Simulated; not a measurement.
Species: the tin ion Sn2+. Configuration: [Kr] 4d10 5s2.

Method: scalar-relativistic Kohn-Sham, PBEsol, spin-unpolarised, spherical densities, finite nucleus; Fermi nuclear charge, rms radius 4.6519 fm; computed with a radial shooting solver on a logarithmic mesh with Libxc functionals.

Energy parts (eV):
part                       energy
total                 -167990.170
kinetic                175373.717
electron-nucleus      -405471.229
Hartree                 66503.126
exchange-correlation    -4395.783

Orbitals (lengths in bohr, moments of r in powers of bohr; <r^-3> diverges for s and p1/2; r(90%) holds 90 % of the orbital's charge):
| orbital | occ. | eigenvalue (eV) | <r^-3> | <r> | <r^2> | r(90%) |
|---|---|---|---|---|---|---|
| 1s | 2 | -29014.86 | - | 0.02907 | 0.001144 | 0.0522 |
| 2s | 2 | -4395.430 | - | 0.1256 | 0.01859 | 0.194 |
| 2p | 6 | -3948.465 | 4693 | 0.1096 | 0.01467 | 0.178 |
| 3s | 2 | -862.1075 | - | 0.3396 | 0.1318 | 0.499 |
| 3p | 6 | -716.0376 | 868.9 | 0.3379 | 0.1325 | 0.508 |
| 3d | 10 | -490.9409 | 119.6 | 0.3147 | 0.1176 | 0.496 |
| 4s | 2 | -151.2363 | - | 0.8185 | 0.7583 | 1.19 |
| 4p | 6 | -107.0611 | 157.1 | 0.8857 | 0.8966 | 1.30 |
| 4d | 10 | -43.2049 | 14.69 | 1.092 | 1.413 | 1.70 |
| 5s | 2 | -26.1598 | - | 2.208 | 5.490 | 3.21 |
| 5p | 0 | -17.7904 | 14.95 | 2.660 | 8.003 | 3.90 |

The highest occupied level is 5s at -26.160 eV. Summed over all electrons, <r^2> = 34.37 bohr^2, which gives a Langevin (diamagnetic) susceptibility term of -27.2 x 10^-6 cm^3/mol. The density falls to 0.001 e/bohr^3 at r = 3.68 bohr. The electron density at the nucleus is 1.963e+05 e/bohr^3 (large components only). For comparison, the ionisation energy in NIST's Atomic Spectra Database is 30.506 eV (measured). In exact Kohn-Sham theory the highest level is minus the ionisation energy, but local and semilocal functionals leave it too shallow, through self-interaction and a potential that decays too fast; potentials with the right tail come closer.

Cost: the calculation behind this took 0.12 s (wall time) on one thread (processor not recorded).
